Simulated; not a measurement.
Values are calculated unless marked as measured or tabulated.
Species: Th I. Configuration: [Rn] 5f1 6d1 7s2 (not the ground configuration). Code: a radial shooting solver on a logarithmic mesh with Libxc functionals. Model: Dirac Kohn-Sham, LDA (Slater exchange, Perdew-Wang correlation), spin-unpolarised, spherical densities, point nucleus; open shells fill j = l - 1/2 first.

Normalised radial functions P(r) = r R(r) (large component), r in bohr:

```
   r/bohr * 6p1/2, o 6d5/2, + 5f7/2 (the largest magnitude, 0.883, reaches the edge; | marks zero, & curves that meet)
 0.001061                             &
 0.001246                             &
 0.001462                             &
 0.001715                             &
 0.002013                             &*
 0.002362                             &*
 0.002772                             &*
 0.003253                             &*
 0.003817                             &*
  0.00448                             &*
 0.005257                             & *
 0.006169                             & *
 0.007298                             & *
 0.008564                             &  *
  0.01005                             &  *
  0.01179                             &  *
  0.01384                             &   *
  0.01624                             &   *
  0.01906                             &    *
  0.02237                             &    *
  0.02625                             +o   *
   0.0308                             +o   *
  0.03614                             +o  *
  0.04242                             + o*
  0.04978                             |&o
  0.05841                            *|+ o
  0.06855                          *  |+ o
  0.08044                       *     | +o
   0.0944                      *      |  &
   0.1108                      *      |  o+
     0.13                        *    | o   +
   0.1526                            *|o      +
    0.179                            o|  *     +
   0.2101                          o  |      *  +
   0.2465                         o   |         *+
   0.2893                        o    |        *+
   0.3395                         o   |   *   +
   0.3984                          *o |    +
   0.4676                   *         +o
   0.5487               *       +     |    o
   0.6439               * +           |      o
   0.7556            +        *       |       o
   0.8867        +                    | *   o
    1.041      +                      |  o         *
    1.231     +                     o |                     *
    1.445      +               o      |                          *
    1.695        +        o           |                          *
    1.989           +  o              |                      *
    2.334            o +              |                *
     2.74            o    +           |          *
    3.215            o       +        |      *
    3.773              o       +      |  *
    4.427                 o      +    |*
    5.195                   o     +   |*
    6.097                      o   +  *
    7.155                        o  + *
    8.396                          o +*
    9.853                           o+*
    11.56                            o&
    13.57                             &
```

6p1/2: eigenvalue -26.972 eV, 4 radial nodes at r = 0.0543, 0.160, 0.375, 0.860 bohr, <r> = 1.75 bohr, 90 % of the charge inside 2.52 bohr. 6d5/2 (empty): eigenvalue -2.245 eV, 3 radial nodes at r = 0.162, 0.437, 1.15 bohr, <r> = 3.52 bohr, 90 % of the charge inside 5.58 bohr. 5f7/2 (empty): eigenvalue -0.885 eV, 1 radial node at r = 0.465 bohr, <r> = 1.88 bohr, 90 % of the charge inside 3.24 bohr.

Timing: the calculation behind this took 0.22 s (wall time) on one thread of Arm Neoverse V2. The host was shared with other jobs.
